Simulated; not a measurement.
`Cl[SiH2][ZnH]` + NH₃ → `[NH2][ZnH]` + `[SiH3]Cl` at 700 K and 1 bar (cleavage of the Zn–Si bond).

Gas-phase electronic energies from the program, PBE0-D4/def2-TZVP geometries. CCSD(T)/CBS is the MP2 limit (def2-TZVPP, def2-QZVPP) plus CCSD(T) − MP2 in def2-TZVPP, frozen cores. This one scheme is used for every species. Scalar relativity is left out up to krypton.

| species | CCSD(T)/CBS energy (Eh) | H − E (kJ/mol) | S (J/(mol·K)) |
| --- | --- | --- | --- |
| `Cl[SiH2][ZnH]` | -2529.06736 | 120.0 | 400.6 |
| NH₃ | -56.50880 | 116.9 | 226.5 |
| `[NH2][ZnH]` | -1834.88092 | 121.1 | 319.1 |
| `[SiH3]Cl` | -750.69636 | 107.0 | 306.3 |

H − E and S are ideal-gas, rigid-rotor, harmonic terms from PBE0-D4/def2-TZVP. 1 Eh = 2625.50 kJ/mol, R = 8.31446 J/(mol·K).

Question: By hand: ΔE, ΔH, ΔS and ΔG.

Answer: ΔE = (-1834.88092) + (-750.69636) − (-2529.06736) − (-56.50880) = -0.00112 Eh = -2.9 kJ/mol. Δ(H − E) = 121.1 + 107.0 − 120.0 − 116.9 = -8.8, so ΔH = -11.7 kJ/mol. ΔS = 319.1 + 306.3 − 400.6 − 226.5 = -1.7 J/(mol·K). ΔG = -11.7 − 700 × (-1.7)/1000 = -10.5 kJ/mol.

Question: By hand: the equilibrium constant, and the temperature at which ΔG would vanish if ΔH and ΔS stayed fixed.

Answer: log₁₀ K = −ΔG/(RT ln 10) = 0.8. ΔG = 0 at ΔH/ΔS = 6882 K, far beyond where these terms or the molecules hold.

The number of gas molecules stays the same, so ΔS is small and ΔH decides. A doubt of 5 kJ/mol in ΔE shifts log₁₀ K by 0.4 here. These are equilibria of isolated gas molecules and say nothing of rates. Largest T1 diagnostic: 0.016 (customary marks: 0.02 for closed shells, 0.045 for open ones).

Wall-clock times of runs on species here (4 to 6 atoms): PBE0-D4/def2-TZVPP single point (4 runs), 0.46 to 2.6 s each; CCSD(T)/def2-TZVPP single point (2 runs), 1.6 to 2.6 s each; PBE0-D4/def2-TZVP relaxation (4 runs), 2.4 to 12 s each; CCSD(T)/def2-QZVPP single point (2 runs), 10 to 24 s each; PBE0-D4/def2-TZVP vibrational analysis (4 runs), 7.5 to 68 s each. They ran on 2 threads of AMD EPYC 7B13 or AMD EPYC 7R13 (where recorded). Some hosts were shared, and the program was a development build.
